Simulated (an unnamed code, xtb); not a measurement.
# CClFSi−: where a starting geometry ends

The starting geometry of this gas-phase doublet has its atoms placed at random.

| atom | x (Å) | y (Å) | z (Å) |
| --- | --- | --- | --- |
| C | 1.4346 | -1.0448 | -0.0240 |
| Cl | -0.6326 | -0.8760 | 1.4677 |
| F | -1.4176 | -0.4570 | -0.1690 |
| Si | 0.1030 | -1.2708 | -1.2710 |

Question: Guess where an optimisation with r2SCAN-D4/def2-SVPD ends from this start.

Answer: It ends as `F/[Si-]=[C]\Cl`. Distances that change by over a tenth: Cl2–F3 (1.86 → 3.83 Å). Contacts that close: C1–Cl2 (2.55 → 1.74 Å), F3–Si4 (2.05 → 1.74 Å).

The energy falls by 5.05 eV over 13 steps:

| step | E − E(last) (eV) |
| --- | --- |
| 1 | 5.051 |
| 2 | 4.262 |
| 4 | 1.544 |
| 5 | 0.624 |
| 6 | 0.197 |
| 8 | 0.014 |
| 9 | 0.006 |
| 10 | 0.003 |
| 12 | 0.000 |
| 13 | 0.000 |

Final geometry (Å):

| atom | x (Å) | y (Å) | z (Å) |
| --- | --- | --- | --- |
| C | 0.6231 | -1.0699 | 0.4050 |
| Cl | 0.3152 | -0.8915 | 2.1040 |
| F | -1.5680 | -0.6368 | -1.2244 |
| Si | 0.1172 | -1.0502 | -1.2809 |

From the same start GFN2-xTB reaches the same bonding as this run.

From so rough a start the end depends on the optimiser's path, so another program may land elsewhere. No frequencies were run, so the end isn't proven a minimum. Open shells are spin-unrestricted. Run with the unnamed code, 62 s on 2 threads of Intel(R) Xeon(R) 6975P-C (Granite Rapids) (shared host).
